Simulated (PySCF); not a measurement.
Species: (Me2Al-mu-OH)2, C4H14Al2O2.
Bonds: Al1–C2, Al1–C3, Al1–O4, Al1–O8, O4–Al5, Al5–C6, Al5–C7, Al5–O8. Hydrogens: H9, H10, H11 on C2; H12, H13, H14 on C3; H15 on O4; H16, H17, H18 on C6; H19, H20, H21 on C7; H22 on O8.

Theory: PBE0-D3(BJ)/def2-SVP geometry optimisation, gas phase (PySCF 2.14.0).

(1) What internal coordinates does the optimisation give?

## Answers

(1) 
```csv
bond,length (Å)
Al1–C2 and 3 like bonds,1.959
Al1–O4 and 3 like bonds,1.873
C2–H9 and 11 like bonds,1.104
"O4–H15, O8–H22",0.958
```

Bonds in one row agree within 0.01 Å and their mean is given. A selection of angles:
```csv
angle,degrees
C2–Al1–C3,122.1
C2–Al1–O4,111.5
O4–Al1–O8,79.2
Al1–O4–Al5,100.7
H15–O4–Al1,129.2
H15–O4–Al5,129.3
H22–O8–Al1,129.3
H22–O8–Al5,129.9
```

Dihedral angles: C2–Al1–O4–Al5 108° (anticlinal); C2–Al1–O8–Al5 -107° (anticlinal); Al1–O4–Al5–C6 111° (anticlinal); O4–Al5–O8–Al1 -2° (synperiplanar).

All 4 Al–C bonds measure 1.958 to 1.960 Å. Al1 (aluminium bonded to 2 C and 2 O) has angles from 79.2° to 122.1°. O4 (oxygen bonded to 2 Al and H) is almost planar (angles 129.3°, 129.2° and 100.7°, sum 359.2°, 0.07 Å off the plane of its three neighbours). All 4 Al–O bonds measure 1.872 to 1.873 Å.

Stationary, but not proved a minimum. The numbers are those of one conformer.

Cost: the PBE0-D3(BJ)/def2-SVP geometry optimisation behind this (22 atoms in its input) took 78 s (wall time) on 2 threads of Intel Xeon at 2.6 GHz, with a peak memory of 0.89 GiB. The host was shared with other jobs.
